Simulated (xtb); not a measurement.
xtb input (GFN1-xTB):

```bash
xtb mol.xyz --gfn 1 --sp --chrg 0 --uhf 1
```
mol.xyz:
```
5

C      0.03434502    -0.57922268    -0.11175593
N     -1.15449918    -1.10532927     0.07153505
S      0.69612047     0.86592196    -0.00741171
H     -1.30630618    -2.09085571    -0.06953560
H     -1.95619727    -0.55125461     0.35791320
```

Output:

```
-----------------------------------------------------------
     |                   =====================                   |
     |                           x T B                           |
     |                   =====================                   |
     |                         S. Grimme                         |
     |          Mulliken Center for Theoretical Chemistry        |
     |                    University of Bonn                     |
      -----------------------------------------------------------

   xtb is free software: you can redistribute it and/or modify it under
   the terms of the GNU Lesser General Public License as published by
   the Free Software Foundation, either version 3 of the License, or
   (at your option) any later version.

   xtb is distributed in the hope that it will be useful,
   but WITHOUT ANY WARRANTY; without even the implied warranty of
   MERCHANTABILITY or FITNESS FOR A PARTICULAR PURPOSE.  See the
   GNU Lesser General Public License for more details.

   Cite this work as:
   * C. Bannwarth, E. Caldeweyher, S. Ehlert, A. Hansen, P. Pracht,
     J. Seibert, S. Spicher, S. Grimme, WIREs Comput. Mol. Sci., 2020, 11,
     e01493. DOI: 10.1002/wcms.1493

   for GFN2-xTB:
   * C. Bannwarth, S. Ehlert and S. Grimme., J. Chem. Theory Comput., 2019,
     15, 1652-1671. DOI: 10.1021/acs.jctc.8b01176
   for GFN1-xTB:
   * S. Grimme, C. Bannwarth, P. Shushkov, J. Chem. Theory Comput., 2017,
     13, 1989-2009. DOI: 10.1021/acs.jctc.7b00118
   for GFN0-xTB:
   * P. Pracht, E. Caldeweyher, S. Ehlert, S. Grimme, ChemRxiv, 2019, preprint.
     DOI: 10.26434/chemrxiv.8326202.v1
   for GFN-FF:
   * S. Spicher and S. Grimme, Angew. Chem. Int. Ed., 2020, 59, 15665-15673.
     DOI: 10.1002/anie.202004239

   for ALPB and GBSA implicit solvation:
   * S. Ehlert, M. Stahn, S. Spicher, S. Grimme, J. Chem. Theory Comput.,
     2021, 17, 4250-4261. DOI: 10.1021/acs.jctc.1c00471

   for ddCOSMO and CPCM-X implicit solvation:
   * M. Stahn, S. Ehlert, S. Grimme, J. Phys. Chem. A,
     2023, XX, XXXX-XXXX. DOI: 10.1021/acs.jpca.3c04382

   for DFT-D4:
   * E. Caldeweyher, C. Bannwarth and S. Grimme, J. Chem. Phys., 2017,
     147, 034112. DOI: 10.1063/1.4993215
   * E. Caldeweyher, S. Ehlert, A. Hansen, H. Neugebauer, S. Spicher,
     C. Bannwarth and S. Grimme, J. Chem. Phys., 2019, 150, 154122.
     DOI: 10.1063/1.5090222
   * E. Caldeweyher, J.-M. Mewes, S. Ehlert and S. Grimme, Phys. Chem. Chem. Phys.
     2020, 22, 8499-8512. DOI: 10.1039/D0CP00502A

   for sTDA-xTB:
   * S. Grimme and C. Bannwarth, J. Chem. Phys., 2016, 145, 054103.
     DOI: 10.1063/1.4959605

   in the mass-spec context:
   * V. Asgeirsson, C. Bauer and S. Grimme, Chem. Sci., 2017, 8, 4879.
     DOI: 10.1039/c7sc00601b
   * J. Koopman and S. Grimme, ACS Omega 2019, 4, 12, 15120-15133.
     DOI: 10.1021/acsomega.9b02011

   for metadynamics refer to:
   * S. Grimme, J. Chem. Theory Comput., 2019, 155, 2847-2862
     DOI: 10.1021/acs.jctc.9b00143

   for SPH calculations refer to:
   * S. Spicher and S. Grimme, J. Chem. Theory Comput., 2021, 17, 1701-1714
     DOI: 10.1021/acs.jctc.0c01306

   for ONIOM refer to:
   * C. Plett, A. Katbashev, S. Ehlert, S. Grimme, M. Bursch,
     Phys. Chem. Chem. Phys., 2023, 25, 17860-17868. DOI: 10.1039/D3CP02178E

   for DIPRO refer to:
   * J. Kohn, N. Gildemeister, S. Grimme, D. Fazzi, A. Hansen,
     J. Chem. Phys., 2023, just accepted.

   for PTB refer to:
   * S. Grimme, M. Mueller, A. Hansen, J. Chem. Phys., 2023, 158, 124111.
     DOI: 10.1063/5.0137838

   with help from (in alphabetical order)
   P. Atkinson, C. Bannwarth, F. Bohle, G. Brandenburg, E. Caldeweyher
   M. Checinski, S. Dohm, S. Ehlert, S. Ehrlich, I. Gerasimov, C. Hölzer
   A. Katbashev, J. Kohn, J. Koopman, C. Lavigne, S. Lehtola, F. März, M. Müller,
   F. Musil, H. Neugebauer, J. Pisarek, C. Plett, P. Pracht, F. Pultar,
   J. Seibert, P. Shushkov, S. Spicher, M. Stahn, M. Steiner, T. Strunk,
   J. Stückrath, T. Rose, and J. Unsleber

   ID    Z sym.   atoms
    1    6 C      1
    2    7 N      2
    3   16 S      3
    4    1 H      4, 5

           -------------------------------------------------
          |                Calculation Setup                |
           -------------------------------------------------

           -------------------------------------------------
          |                 G F N 1 - x T B                 |
           -------------------------------------------------

        Reference                      10.1021/acs.jctc.7b00118
      * Hamiltonian:
        H0-scaling (s, p, d)           1.850000    2.250000    2.000000
        zeta-weighting                 0.000000
      * Dispersion:
        s8                             2.400000
        a1                             0.630000
        a2                             5.000000
        s9                             0.000000
      * Repulsion:
        kExp                           1.500000
        rExp                           1.000000
      * Coulomb:
        alpha                          2.000000
        third order                    atomic
        anisotropic                    false
      * Halogen bond correction:
        rad-scale                      1.300000
        damping                        0.440000

          ...................................................
          :                      SETUP                      :
          :.................................................:
          :  # basis functions                  22          :
          :  # atomic orbitals                  21          :
          :  # shells                           11          :
          :  # electrons                        17          :
          :  # halogen bonds                     0          :
          :  max. iterations                   250          :
          :  Hamiltonian                  GFN1-xTB          :
          :  restarted?                      false          :
          :  GBSA solvation                  false          :
          :  PC potential                    false          :
          :  electronic temp.          300.0000000     K    :
          :  accuracy                    1.0000000          :
          :  -> integral cutoff          0.2500000E+02      :
          :  -> integral neglect         0.1000000E-07      :
          :  -> SCF convergence          0.1000000E-05 Eh   :
          :  -> wf. convergence          0.2000000E-04 e    :
          :  Broyden damping             0.4000000          :
          :  net charge                          0          :
          :  unpaired electrons                  1          :
          ...................................................

 iter      E             dE          RMSdq      gap      omega  full diag
   1    -10.0403956 -0.100404E+02  0.692E+00    2.07       0.0  T
   2    -10.0401949  0.200689E-03  0.577E+00    1.59       1.0  T
   3    -10.0798381 -0.396432E-01  0.302E+00    1.88       1.0  T
   4    -10.0925774 -0.127393E-01  0.279E-01    1.80       1.0  T
   5    -10.0926356 -0.581556E-04  0.428E-02    1.79       1.0  T
   6    -10.0926377 -0.208877E-05  0.126E-02    1.79       3.5  T
   7    -10.0926380 -0.370773E-06  0.530E-03    1.79       8.4  T
   8    -10.0926381 -0.605225E-07  0.251E-04    1.79     177.8  T
   9    -10.0926381 -0.336525E-09  0.584E-06    1.79    7663.2  T
  10    -10.0926381 -0.426326E-13  0.247E-06    1.79   18131.1  T

   *** convergence criteria satisfied after 10 iterations ***

         #    Occupation            Energy/Eh            Energy/eV
      -------------------------------------------------------------
         1        2.0000           -0.8281376             -22.5348
       ...           ...                  ...                  ...
         3        2.0000           -0.6083167             -16.5531
         4        2.0000           -0.5973895             -16.2558
         5        2.0000           -0.5116189             -13.9219
         6        2.0000           -0.4982025             -13.5568
         7        2.0000           -0.4254741             -11.5777
         8        2.0000           -0.4027219             -10.9586
         9        1.0000           -0.3111604              -8.4671 (HOMO)
        10                         -0.2452504              -6.6736 (LUMO)
        11                         -0.1405686              -3.8251
        12                         -0.0950296              -2.5859
        13                         -0.0843180              -2.2944
        14                          0.0030425               0.0828
       ...                                ...                  ...
        21                          0.7082508              19.2725
      -------------------------------------------------------------
                  HL-Gap            0.0659100 Eh            1.7935 eV
             Fermi-level           -0.3175733 Eh           -8.6416 eV

 SCC (total)                   0 d,  0 h,  0 min,  0.004 sec
 SCC setup                      ...        0 min,  0.000 sec (  1.699%)
 Dispersion                     ...        0 min,  0.000 sec (  0.684%)
 classical contributions        ...        0 min,  0.000 sec (  0.328%)
 integral evaluation            ...        0 min,  0.001 sec ( 21.277%)
 iterations                     ...        0 min,  0.002 sec ( 45.568%)
 molecular gradient             ...        0 min,  0.001 sec ( 27.210%)
 printout                       ...        0 min,  0.000 sec (  3.010%)

         :::::::::::::::::::::::::::::::::::::::::::::::::::::
         ::                     SUMMARY                     ::
         :::::::::::::::::::::::::::::::::::::::::::::::::::::
         :: total energy              -9.993669119273 Eh    ::
         :: gradient norm              0.015093168384 Eh/a0 ::
         :: HOMO-LUMO gap              1.793503676718 eV    ::
         ::.................................................::
         :: SCC energy               -10.092638092675 Eh    ::
         :: -> electrostatic           0.015858942294 Eh    ::
         :: repulsion energy           0.100138236911 Eh    ::
         :: dispersion energy         -0.001169263509 Eh    ::
         :: halogen bond corr.         0.000000000000 Eh    ::
         :: add. restraining           0.000000000000 Eh    ::
         :: total charge               0.000000000000 e     ::
         :::::::::::::::::::::::::::::::::::::::::::::::::::::

           -------------------------------------------------
          |                Property Printout                |
           -------------------------------------------------

    * Orbital Energies and Occupations

         #    Occupation            Energy/Eh            Energy/eV
      -------------------------------------------------------------
         1        2.0000           -0.8281376             -22.5348
         2        2.0000           -0.7917843             -21.5455
         3        2.0000           -0.6083167             -16.5531
         4        2.0000           -0.5973895             -16.2558
         5        2.0000           -0.5116189             -13.9219
         6        2.0000           -0.4982025             -13.5568
         7        2.0000           -0.4254741             -11.5777
         8        2.0000           -0.4027219             -10.9586
         9        1.0000           -0.3111604              -8.4671 (HOMO)
        10                         -0.2452504              -6.6736 (LUMO)
        11                         -0.1405686              -3.8251
        12                         -0.0950296              -2.5859
        13                         -0.0843180              -2.2944
        14                          0.0030425               0.0828
        15                          0.0031349               0.0853
        16                          0.0272627               0.7419
Note: The following floating-point exceptions are signalling: IEEE_DENORMAL
normal termination of xtb
        17                          0.0573742               1.5612
        18                          0.2819480               7.6722
        19                          0.3691322              10.0446
        20                          0.4514732              12.2852
        21                          0.7082508              19.2725
      -------------------------------------------------------------
                  HL-Gap            0.0659100 Eh            1.7935 eV
             Fermi-level           -0.3175733 Eh           -8.6416 eV

  Mulliken/CM5 charges         n(s)   n(p)   n(d)
     1C     0.10484  0.19495   1.140  2.755  0.000
     2N    -0.35817 -0.80882   1.407  3.951  0.000
     3S    -0.18199 -0.19786   1.920  4.239  0.023
     4H     0.21248  0.40241   0.788  0.000  0.000
     5H     0.22284  0.40931   0.777  0.000  0.000

Wiberg/Mayer (AO) data.
largest (>0.10) Wiberg bond orders for each atom

 ---------------------------------------------------------------------------
     #   Z sym  total        # sym  WBO       # sym  WBO       # sym  WBO
 ---------------------------------------------------------------------------
     1   6 C    3.437 --     3 S    2.030     2 N    1.351
     2   7 N    3.334 --     1 C    1.351     4 H    0.916     5 H    0.902
                             3 S    0.165
     3  16 S    2.240 --     1 C    2.030     2 N    0.165
     4   1 H    0.982 --     2 N    0.916
     5   1 H    0.959 --     2 N    0.902
 ---------------------------------------------------------------------------

Topologies differ in total number of bonds
Writing topology from bond orders to xtbtopo.mol

 dipole moment from electron density (au)
     X       Y       Z
  -1.2475  -0.7386   0.1589  total (Debye):    3.707

           -------------------------------------------------
          | TOTAL ENERGY               -9.993669119273 Eh   |
          | GRADIENT NORM               0.015093168384 Eh/α |
          | HOMO-LUMO GAP               1.793503676718 eV   |
           -------------------------------------------------

------------------------------------------------------------------------
------------------------------------------------------------------------
 total:
 SCF:
```
